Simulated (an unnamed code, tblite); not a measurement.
X3Zr-Y-SiH3: gap (eV) at several levels, gas phase, relaxed structures; the unnamed code, xTB through tblite. Core potentials for Zr in the def2 sets, no spin–orbit coupling. Singlets are spin-restricted. Names give formal oxidation states. The structures are stationary points that may keep the symmetry of their start.

```
                     species    state          geometry  GFN2-xTB  PBE-D4/def2-SVP  PBE-D4/def2-TZVP  PBE0-D4/def2-TZVP  PBE0-D4/def2-TZVPD
  (F)3Zr-NH-SiH3 (ZrSiNF3H4)  singlet  PBE0-D4/def2-SVP      3.05             4.81              4.80               7.07                7.06
 (Me)3Zr-O-SiH3 (C3H12OSiZr)  singlet  PBE0-D4/def2-SVP      2.41             4.37              4.34               6.64                6.63
(Me)3Zr-NH-SiH3 (C3H13NSiZr)  singlet   PBE-D4/def2-SVP      2.28             4.01              4.01               6.30                6.30
```

Q: Estimate the column for r2SCAN-D4/def2-TZVP.

A: (F)3Zr-NH-SiH3 (ZrSiNF3H4) 5.32; (Me)3Zr-O-SiH3 (C3H12OSiZr) 4.89; (Me)3Zr-NH-SiH3 (C3H13NSiZr) 4.55.

Over the 3 species that have every level, the mean is 2.58 at GFN2-xTB, 4.40 at PBE-D4/def2-SVP, 4.38 at PBE-D4/def2-TZVP, 4.92 at r2SCAN-D4/def2-TZVP, 6.67 at PBE0-D4/def2-TZVP, 6.66 at PBE0-D4/def2-TZVPD. Orbital gaps grow with the share of exact exchange and aren't one observable across functionals.
